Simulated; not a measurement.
`CB(F)I` + H₂O → `CB(O)F` + HI at 500 K and 1 bar (formal hydrolysis of a B–I bond).

Program: an electronic-structure code. Geometries: PBE0-D4/def2-TZVP. ΔE: electronic, gas phase. CCSD(T)/CBS is the MP2 limit (def2-TZVPP, def2-QZVPP) plus CCSD(T) − MP2 in def2-TZVPP, frozen cores. This one scheme is used for every species. def2 core potentials past Kr. For I outer-core shells are correlated without core-valence functions, which leaves a few kJ/mol of doubt a bond. One conformer a species, not always the lowest.

```
 species  CCSD(T)/CBS energy (Eh)  H − E (kJ/mol)  S (J/(mol·K))
`CB(F)I`               -461.98270           148.3          376.6
     H₂O                -76.37941            73.2          206.3
`CB(O)F`               -240.35473           187.4          340.3
      HI               -298.03592            28.6          221.6
```

H − E and S are ideal-gas, rigid-rotor, harmonic terms from PBE0-D4/def2-TZVP, for one conformer and one mirror image of each species. 1 Eh = 2625.50 kJ/mol, R = 8.31446 J/(mol·K).

Q: By hand: ΔE, ΔH, ΔS and ΔG.

A: ΔE = (-240.35473) + (-298.03592) − (-461.98270) − (-76.37941) = -0.02854 Eh = -74.9 kJ/mol. Δ(H − E) = 187.4 + 28.6 − 148.3 − 73.2 = -5.5, so ΔH = -80.4 kJ/mol. ΔS = 340.3 + 221.6 − 376.6 − 206.3 = -21.0 J/(mol·K). ΔG = -80.4 − 500 × (-21.0)/1000 = -69.9 kJ/mol.

Q: By hand: the equilibrium constant, and the temperature at which ΔG would vanish if ΔH and ΔS stayed fixed.

A: log₁₀ K = −ΔG/(RT ln 10) = 7.3. ΔG = 0 at ΔH/ΔS = 3829 K, far beyond where these terms or the molecules hold.

ΔH outweighs TΔS. A doubt of 5 kJ/mol in ΔE shifts log₁₀ K by 0.5 here. Other conformers and mirror images would add mixing entropy, several J/(mol·K) or more a flexible species. Modes under 60 cm⁻¹, often nearly free rotors, make the harmonic entropy too high. These are equilibria of isolated gas molecules and say nothing of rates. Largest T1 diagnostic: 0.012 (customary marks: 0.02 for closed shells, 0.045 for open ones).

Wall times of runs on species here (2 to 8 atoms): PBE0-D4/def2-TZVPP single point (4 runs), 0.2 to 3.5 s each on 2 threads; CCSD(T)/def2-TZVPP single point (4 runs), 0.3 to 81 s each on 2 threads, plus one NVIDIA H100 GPU for one of the runs; PBE0-D4/def2-TZVP relaxation (4 runs), 0.8 s to 2.2 min each on 2 threads; PBE0-D4/def2-TZVP vibrational analysis (4 runs), 0.8 s to 2.4 min each on 2 threads. The processor wasn't recorded. Some GPUs were shared with other jobs. The program was a development build.
